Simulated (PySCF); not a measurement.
Intended: C2H3O2 (SMILES [CH2]OC=O), doublet, at a GFN2-xTB geometry, MP2/6-31G (PySCF).

The PySCF input:
```python
from pyscf import gto, scf, mp

mol = gto.Mole()
mol.atom = '''
    C    -0.87928138    0.00351010    0.01564063
    O    -0.81883028   -1.01132689    0.65669977
    O     0.17084863    0.70015067   -0.44659388
    H    -1.80259150    0.51373746   -0.28852409
    C     1.41484609    0.28028668   -0.20613446
    H     1.57765462   -0.61886567    0.35962889
    H     2.19540180    0.89175727   -0.60898889
'''
mol.basis = '6-31g'
mol.spin = 2
mol.verbose = 3
mol.build()

mf = scf.UHF(mol)
mf.kernel()

pt = mp.MP2(mf)
pt.kernel()
print('E(MP2) = %.10f' % pt.e_tot)
```

What the program printed (banner, timings and long lists left out):

```
Traceback (most recent call last):
  File "input.py", line 16, in <module>
  File "site-packages/pyscf/gto/mole.py", line 2604, in build
  File "site-packages/pyscf/gto/mole.py", line 2392, in nelec
RuntimeError: Electron number 31 and spin 2 are not consistent
Note mol.spin = 2S = Nalpha - Nbeta, not 2S+1
```

Problem. Diagnose this run.

Solution. spin was given the multiplicity 2S+1, but PySCF reads 2S. The run stops with an error: `RuntimeError: Electron number 31 and spin 2 are not consistent`. Mend: spin=1.
```diff
 mol.basis = '6-31g'
-mol.spin = 2
+mol.spin = 1
 mol.build()
```
The mended run converges to -227.44559 Eh.
